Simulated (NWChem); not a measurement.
```json
[
 {"": "A", "SMILES": "C=CCOC", "formula": "C4H8O", "geometry optimised at": "PBE0/def2-SVP"},
 {"": "B", "SMILES": "[F][Ba][O]C", "formula": "CH3BaFO", "geometry optimised at": "PBE0/def2-SVP"},
 {"": "C", "SMILES": "F[C@@H]1C(O)[C@H]1F", "formula": "C3H4F2O", "geometry optimised at": "PBE-D3(BJ)/def2-SVP"},
 {"": "D", "SMILES": "C#CB(F)C=O", "formula": "C3H2BFO", "geometry optimised at": "B3LYP/6-31G* (spherical d)"}
]
```

Rank by dipole moment, lowest first, as NWChem gives it at B3LYP/def2-SVP; def2 core potentials past Kr. Flexible species stand in one conformer each, which need not be the lowest.

A (1.18 D), D (1.54 D), C (1.85 D), B (6.26 D)
